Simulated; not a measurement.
Consider the ligand exchange at the Si–C bond: `CC(O)(F)[SiH2]F` + `N[SiH3]` → `F[SiH2]N[SiH3]` + `CC(O)F`.

Computed with an electronic-structure code on PBE0-D4/def2-TZVP structures; ΔE is electronic, products minus reactants. CCSD(T)/CBS adds triple-zeta CCSD(T) − MP2 to the extrapolated MP2 energy (def2 sets, frozen cores). This one scheme is used for every species. DFT in def2-TZVPP. One conformer a species, not always the lowest.

CCSD(T)/CBS gives -112.3 kJ/mol.

Task: Another level gave -108.4 kJ/mol. Which?
A. CCSD/def2-TZVPP
B. PBE-D4/def2-TZVPP
C. ωB97M-V/def2-TZVPP
D. HF/def2-TZVPP

Result: C. ωB97M-V -108.4, CCSD/def2-TZVPP -115.7, PBE-D4 -99.3, HF/def2-TZVPP -127.9 kJ/mol.

Largest T1 diagnostic among the species: 0.012.

In def2-TZVPP, CCSD(T) changes the Hartree–Fock value by +14.6 kJ/mol (the triples alone add +2.4 kJ/mol) and MP2 changes it by +11.5 kJ/mol. From PBE to PBE0 (25 % exact exchange), in def2-TZVPP and without D4, ΔE moves by −7.8 kJ/mol.

CCSD(T)/CBS has its own doubt, a few kJ/mol and more with outer-core shells, so smaller differences from it don't rank the levels.

Wall-clock times of runs on species here: CCSD(T)/def2-TZVPP single point (4 runs), 2 s to 6.9 min each. They ran on 2 to 4 threads of various AMD EPYC, Arm Neoverse and Intel Xeon processors, plus one NVIDIA H100 GPU for one of the runs. Shared hosts and GPUs; development build.
